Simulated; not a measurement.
**Which is lower?**

Two isomers of CH2AlF2 (charge -1), closed shell, relaxed at PBE0-D4/def2-TZVPD (vibrations not checked).

A:

F1  (1.045, -0.924, 1.523)
C2  (0.404, -0.757, 0.318)
F3  (0.506, -1.980, -0.302)
Al4  (-0.415, 0.776, -0.327)
H5  (-1.116, 0.765, -1.776)
H6  (-0.424, 2.118, 0.562)
(Å)

B:

| atom | x (Å) | y (Å) | z (Å) |
| --- | --- | --- | --- |
| F1 | -0.5972 | 1.9804 | -0.4626 |
| C2 | -0.1293 | 0.6697 | -0.7188 |
| Al3 | 0.1231 | -0.5996 | 0.5874 |
| F4 | 0.6889 | -2.1606 | 0.2156 |
| H5 | 0.0402 | 0.5772 | -1.7933 |
| H6 | -0.1256 | -0.4670 | 2.1718 |

Basis: def2-TZVPPD; cores frozen in the correlated methods. B3LYP uses VWN-RPA correlation.

(1) Which structure is lower at CCSD(T), and by how much? (Judge from chemistry; the value comes from the calculation.)

No T1 diagnostic of these runs exceeds 0.019. The restricted Hartree–Fock reference is unstable towards an unrestricted one at one or more of these structures.

## Answers

(1) By the calculation: B, by 2.309 eV (electronic energy, against the other). By their contacts, A is CH₂AlF₂ ([F][C]([F])[AlH2]), total charge -1 and B is CH₂AlF₂ ([F][CH][AlH][F]), total charge -1.

All methods give the same order:

| method | E(B) − E(A) (eV) |
| --- | --- |
| PBE-D4 | -2.106 |
| r2SCAN-D4 | -2.209 |
| PBE0-D4 | -2.212 |
| B3LYP-D4 | -2.304 |
| wB97M-V | -2.320 |
| HF | -2.474 |
| MP2 | -2.491 |
| CCSD | -2.374 |
| CCSD(T) | -2.309 |

Labels in which every atom is bracketed show which atoms are joined, not bond orders.

Cost: 12 timed runs behind this (inputs of 6 atoms) took 2.2 s to 2.1 min of wall time each (median 5.4 s), on 2 threads of Arm Neoverse N1 or Arm Neoverse V1. For example: PBE-D4/def2-TZVPPD (2 runs), 2.2 to 3.5 s each; B3LYP-D4/def2-TZVPPD (2 runs), 3.4 to 6 s each; r2SCAN-D4/def2-TZVPPD (2 runs), 4.3 to 7 s each; CCSD(T)/def2-TZVPPD (2 runs), 76 s to 2.1 min each. The times give a sense of scale, and aren't a controlled comparison. The hosts were shared with other jobs. The program was a development build.
